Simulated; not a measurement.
Computed with an electronic-structure code on PBE0-D4/def2-TZVP structures; ΔE is electronic, products minus reactants. CCSD(T)/CBS adds triple-zeta CCSD(T) − MP2 to the extrapolated MP2 energy (def2 sets, frozen cores). Each species was taken in one conformer, which may not be the lowest.

`C=C[SiH](O)Cl` + `O[SiH]1[CH2][AlH]1` → `C=C[SiH](O)O` + `Cl[SiH]1[CH2][AlH]1`  (redistribution)

```csv
species,CCSD/CBS(def2) energy (Eh)
`C=C[SiH](O)Cl`,-903.19556
`O[SiH]1[CH2][AlH]1`,-647.28792
`C=C[SiH](O)O`,-519.19466
`Cl[SiH]1[CH2][AlH]1`,-1031.29557
```

(1) Work out ΔE.

Largest T1 diagnostic among the species: 0.013.

## Answers

(1) ΔE = (-519.19466) + (-1031.29557) − (-903.19556) − (-647.28792) = -0.00675 Eh = -17.7 kJ/mol. CCSD(T)/CBS gives -17.0 kJ/mol.

Leaving LDA and LC-ωPBE aside and taking each functional with its dispersion term where it has one, the values, not all of them listed here, spread over 4.5 kJ/mol, from BHLYP-D4 to PBE-D4. From BLYP to BHLYP (50 % exact exchange), in def2-TZVPP and without D4, ΔE moves by −3.3 kJ/mol.

Wall times of runs on species here: PBE0-D4/def2-TZVP vibrational analysis (4 runs), 1.7 to 2.4 min each. They ran on 2 to 4 threads of various Arm Neoverse and Intel Xeon processors (where recorded). Some shared hosts; development build.
